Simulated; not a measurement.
Isolated molecules relaxed with PBE0-D4/def2-TZVP; ΔE leaves out vibrations. CCSD(T)/CBS is the MP2 limit (def2-TZVPP, def2-QZVPP) plus CCSD(T) − MP2 in def2-TZVPP, frozen cores. Functionals use def2-TZVPP. B3LYP here is the variant with VWN-RPA as its local correlation; programs differ in this. For Br outer-core shells are correlated without core-valence functions, which leaves a few kJ/mol of doubt a bond. Scalar relativity is left out up to krypton. Each species was taken in one conformer, which may not be the lowest.

Consider the formal exchange of groups at a B–S bond: `BSBS` + `CC(C)Br` → `CC(Br)BS` + `BSC`.

Question: Is it downhill or uphill in electronic energy at CCSD(T)/CBS, and by how much? (An estimate is asked.)

Answer: the program gave: Uphill: ΔE = +0.68 eV.

Question: What do these levels give: PBE-D4, PBE0-D4, B3LYP-D4, ωB97X-V, PBE, MP2/def2-TZVPP, SCS-MP2/def2-TZVPP, CCSD(T)/def2-TZVPP, HF/def2-QZVPP, SCS-MP2/def2-QZVPP, MP2/CBS(def2), CCSD/CBS(def2)? (Estimate.)

Answer: the program gave: PBE-D4 0.58, PBE0-D4 0.64, B3LYP-D4 0.62, ωB97X-V 0.67, PBE 0.61, MP2/def2-TZVPP 0.71, SCS-MP2/def2-TZVPP 0.71, CCSD(T)/def2-TZVPP 0.67, HF/def2-QZVPP 0.79, SCS-MP2/def2-QZVPP 0.71, MP2/CBS(def2) 0.71, CCSD/CBS(def2) 0.70 eV.

Largest T1 diagnostic among the species: 0.015.

The D4 term adds −0.04 eV with B3LYP and −0.02 eV with PBE0; it sums over pairs of atoms, weighted by their polarisabilities, and B3LYP, whose exchange is more repulsive, gets the larger term. In def2-TZVPP, CCSD(T) changes the Hartree–Fock value by −0.12 eV (the triples alone add −0.02 eV) and MP2 changes it by −0.08 eV.

Wall times of runs on species here (8 to 11 atoms): PBE-D4/def2-TZVPP single point (4 runs), 1.6 to 2.6 s each; B3LYP-D4/def2-TZVPP single point (4 runs), 2.2 to 4.7 s each; PBE0-D4/def2-TZVP relaxation (4 runs), 11 to 21 s each; PBE0-D4/def2-TZVP vibrational analysis (3 runs), 47 s to 2.5 min each. They ran on 2 to 4 threads of various Arm Neoverse and Intel Xeon processors (where recorded). Some hosts were shared with other jobs. The program was a development build.
